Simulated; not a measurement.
V(CO)6 (VC6O6) was relaxed with PBE-D4 (def2-SVP) in these states: charge +1 singlet, neutral doublet, neutral quartet. The geometries follow in no particular order.

A:

```xyz
13

V     0.1517   -0.3686    0.1737
C    -1.7816   -0.8542    0.0476
O    -2.9002   -1.1427   -0.0233
C     1.7528    0.7917   -0.0437
O     2.6779    1.4789   -0.1765
C    -1.0276    2.0725   -1.0508
O    -0.4013    3.0149   -1.2459
C     0.6932   -2.1278    1.0068
O     0.9860   -3.1379    1.4837
C     0.3033   -0.7777   -1.7702
O     0.4000   -1.0191   -2.9000
C    -0.3003    0.7199    1.7794
O    -0.5540    1.3499    2.7192
```

B:

```xyz
13

V     0.000   -0.002   -0.001
C    -1.350   -1.436    0.275
O    -2.145   -2.262    0.431
C     1.346    1.435   -0.273
O     2.137    2.267   -0.422
C     1.531   -1.263   -0.140
O     2.429   -1.987   -0.231
C    -1.528    1.263    0.137
O    -2.421    1.994    0.227
C     0.259    0.320    1.944
O     0.410    0.519    3.075
C    -0.259   -0.325   -1.946
O    -0.408   -0.523   -3.076
```

C:

```xyz
13

V     0.001    0.000    0.000
C     1.884   -0.314    0.703
O     2.941   -0.498    1.102
C    -1.883    0.315   -0.701
O    -2.941    0.499   -1.098
C     0.506    0.675   -1.852
O     0.784    1.050   -2.897
C    -0.507   -0.676    1.850
O    -0.788   -1.051    2.895
C    -0.318    1.810    0.874
O    -0.505    2.826    1.368
C     0.320   -1.809   -0.874
O     0.506   -2.825   -1.368
```

**Question.** Judge from the bond lengths which geometry belongs to which state (an estimate).

**Answer.** A is the neutral quartet (V1–C6 2.975 Å, V1–C8 2.020 Å, V1–C4 1.989 Å); B is the neutral doublet (V1–C6 1.988 Å, V1–C8 1.988 Å, V1–C4 1.988 Å); C is the charge +1 singlet (V1–C6 2.034 Å, V1–C8 2.035 Å, V1–C4 2.034 Å).

Timing: 3 timed runs behind this (PBE-D4/def2-SVP relaxation; inputs of 13 atoms) took 14 s to 1.9 min of wall time each, on 4 threads of Intel Xeon Platinum 8375C. Launch command: `dft run in.yaml --threads 4 --pin off --events-out ev --progress --plain --max-ram 9574MiB`. The hosts were shared with other jobs. The program was a development build.
